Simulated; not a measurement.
Results of a calculation; reference values are marked as such.
Species: Np19+. Configuration: [Xe] 4f14 5d6 (the NIST ground configuration).

Code: a radial shooting solver on a logarithmic mesh with Libxc functionals. Model: scalar-relativistic Kohn-Sham, r2SCAN, spin-polarised, spherical densities, finite nucleus; open shells are filled with parallel spins first (spin-orbit coupling, left out, can overturn this in heavy ions); meta-GGA in the generalised Kohn-Sham scheme; Fermi nuclear charge, rms radius 5.7436 fm.

Energy parts (Ry):
total: -57264.9002
kinetic: 67604.9564
electron-nucleus: -143004.9527
Hartree: 19068.0766
exchange-correlation: -932.9805

Orbitals (lengths in bohr, moments of r in powers of bohr; r(max) is where P^2 peaks; r(90%) holds 90 % of the orbital's charge):
orbital  occ.  eigenvalue (Ry)    r(max)  r(90%)
1s up       1        -8787.436  0.007970  0.0249
1s down     1        -8787.437  0.007970  0.0249
2s up       1        -1676.601   0.04750  0.0881
2s down     1        -1676.485   0.04750  0.0881
2p up       3        -1393.395   0.04070  0.0862
2p down     3        -1393.298   0.04070  0.0862
3s up       1        -447.6320    0.1344   0.214
3s down     1        -447.6087    0.1344   0.214
3p up       3        -368.9251    0.1374   0.224
3p down     3        -368.8935    0.1374   0.224
3d up       5        -301.4908    0.1125   0.211
3d down     5        -301.4161    0.1125   0.211
4s up       1        -136.6270    0.2990   0.448
4s down     1        -136.5420    0.2991   0.449
4p up       3        -110.7553    0.3196   0.488
4p down     3        -110.6868    0.3198   0.487
4d up       5        -84.96126    0.3224   0.517
4d down     5        -84.87171    0.3226   0.517
4f up       7        -57.85605    0.2796   0.531
4f down     7        -57.75107    0.2797   0.529
5s up       1        -51.58112    0.6151   0.895
5s down     1        -51.13853    0.6128   0.892
5p up       3        -43.13779    0.6765   0.990
5p down     3        -42.62427    0.6744   0.988
5d up       5        -33.96702    0.7441    1.11
5d down     1        -33.42171    0.7420    1.11

The highest occupied level is 5d down at -454.73 eV. Spin moment in Bohr magnetons: 4. The electron density at the nucleus is 7.462e+06 e/bohr^3 (large components only). The spin density at the nucleus is -98.7 e/bohr^3 (1s -1.5, 2s -38.4, 3s 11.2, 4s 58.4, 5s -128.4). Summed over all electrons, <r^2> = 13.11 bohr^2, which gives a Langevin (diamagnetic) susceptibility term of -10.4 x 10^-6 cm^3/mol.

Run time: the calculation behind this needed 0.26 s of wall time on one thread (processor not recorded).
